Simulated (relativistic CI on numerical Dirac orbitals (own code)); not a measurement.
Slater and spin-orbit integrals, At XVII

These numbers are calculated, not measured: Dirac-Coulomb-Breit CI, KLI orbitals optimised for each configuration, a model potential for QED, unscaled Slater integrals (own radial code, finite nucleus).

Slater integrals F^k, G^k are unscaled and averaged over j, outside the closed core [Kr] 4d10 4f14; ζ comes from projecting the Hamiltonian with its Breit term on Σ l·s of the shell.

- 5s²5p⁶5d: ζ(5d) = 18315 cm⁻¹; <r>(5d) = 0.9383, <r^2>(5d) = 0.9873 (bohr units).
- 5s²5p⁶5f: ζ(5f) = 2100.8 cm⁻¹; <r>(5f) = 1.123, <r^2>(5f) = 1.426 (bohr units).
- 5s²5p⁵5d²: ζ(5p) = 188340, F^2(5d,5d) = 112860, F^4(5d,5d) = 77763, F^2(5p,5d) = 117570, G^1(5p,5d) = 145510, G^3(5p,5d) = 92709, ζ(5d) = 18480 cm⁻¹; <r>(5p) = 0.8266, <r^2>(5p) = 0.7637, <r>(5d) = 0.9368, <r^2>(5d) = 0.9842 (bohr units).

(1) Give the Racah parameters of the d shell in 5s²5p⁵5d².

In this model ζ of a weakly bound d, f or g electron outside closed shells comes out too small, for d by up to a factor of two or three and at times with the wrong sign; that of an outer p electron is too small as well.

Averages of the first 10 configurations, taken without configuration mixing, which lowers the lowest level and can move excited configurations by several eV; other configurations of the list can lie among them:

```json
{"Configuration": "5s²5p⁶5d", "Parity": "even", "States": "10", "Average energy above the lowest level (eV)": "4.5"}
{"Configuration": "5s²5p⁶5f", "Parity": "odd", "States": "14", "Average energy above the lowest level (eV)": "100.3"}
{"Configuration": "5s²5p⁵5d²", "Parity": "odd", "States": "270", "Average energy above the lowest level (eV)": "98.4"}
{"Configuration": "5s²5p⁶6s", "Parity": "even", "States": "2", "Average energy above the lowest level (eV)": "77.6"}
{"Configuration": "5s²5p⁶5g", "Parity": "even", "States": "18", "Average energy above the lowest level (eV)": "170.6"}
{"Configuration": "5s5p⁶5d²", "Parity": "even", "States": "90", "Average energy above the lowest level (eV)": "178.8"}
{"Configuration": "5s²5p⁶6p", "Parity": "odd", "States": "6", "Average energy above the lowest level (eV)": "107.1"}
{"Configuration": "5s²5p⁵5d5f", "Parity": "even", "States": "840", "Average energy above the lowest level (eV)": "193.4"}
{"Configuration": "5s²5p⁶6d", "Parity": "even", "States": "10", "Average energy above the lowest level (eV)": "146.0"}
{"Configuration": "5s²5p⁵5d5g", "Parity": "odd", "States": "1080", "Average energy above the lowest level (eV)": "264.3"}
```

Answers

(1) B = F²/49 − 5F⁴/441 = 1422 cm⁻¹ and C = 35F⁴/441 = 6172 cm⁻¹.

The run behind this took 2.1 s on one thread of AMD EPYC 7R43 (Zen 3). The host was shared with other jobs.
